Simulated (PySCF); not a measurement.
# Telling isomers of C9H12N2 apart by NMR

PySCF 2.14.0 with density-fitted response routines calculation with shielding tensors at PBE0/pcSseg-1 (GIAO) and GFN2-xTB structure; one conformer, one averaged value for each set of equivalent atoms, relativity neglected, no solvent.

Chemical shifts δ = σref − σ; TMS for ¹H (σref 31.72), ¹³C (σref 186.93), all at this level. Where no couplings were computed, multiplicities follow the n + 1 count of equivalent neighbours, and m marks all less simple cases (inequivalent or close neighbours, rings, F or P nearby). Shifts are as computed. Against solution values, carbons near 30 ppm lie about +3 ppm off and those near 130 ppm about +5 ppm. Of 1211 compounds with measured shifts, 218 miss one by over three times the rms of a fit or turn the order of signals round; such compounds aren't used in these exercises.

(1) Tabulate the signals of `C#Cc1cc(CCC)nn1C`, `CCc1cc(C2CC2)cnn1` and their relative energies.

(2) What is the quickest way to tell C#Cc1cc(CCC)nn1C from CCc1cc(C2CC2)cnn1?

## Answers

(1) 
```tsv
SMILES	carbon types	δC	δH	E rel. (kcal/mol)
C#Cc1cc(CCC)nn1C	3×C 2×CH 2×CH2 2×CH3	155.7, 128.9, 118.7, 96.0, 78.4, 38.9, 33.3, 28.7, 14.4	6.58 (s, 1H), 4.03 (s, 3H), 3.33 (s, 1H), 2.70 (t, 2H), 1.56 (m, 2H), 0.85 (t, 3H)	11.4
CCc1cc(C2CC2)cnn1	2×C 3×CH 3×CH2 1×CH3	164.2, 147.8, 147.6, 130.4, 32.4, 17.3, 15.0, 12.5	8.72 (s, 1H), 7.26 (s, 1H), 3.10 (q, 2H), 1.75 (t, 3H), 1.55 (m, 1H), 1.21 (m, 2H), 0.91 (m, 2H)	0.0
```

Energies are electronic energies at PBE0/pcSseg-1 on these geometries, without zero-point or thermal terms, each for the one conformer computed, which needn't be the lowest.

(2) Count the carbon signals: 9 against 8. The first has an alkyne carbon (C) at 78.4 ppm, the second a three-membered-ring carbon (CH) at 17.3 ppm. Their most deshielded carbons lie at 155.7 and 164.2 ppm. In the proton spectra the most deshielded non-exchanging signals are 6.58 (s, 1H) and 8.72 (s, 1H).

Timing: of two timed runs behind this (PBE0/pcSseg-1 NMR shielding; inputs of 23 atoms), the shorter took 54 s of wall time and the longer 3 min, on one thread (processor not recorded).
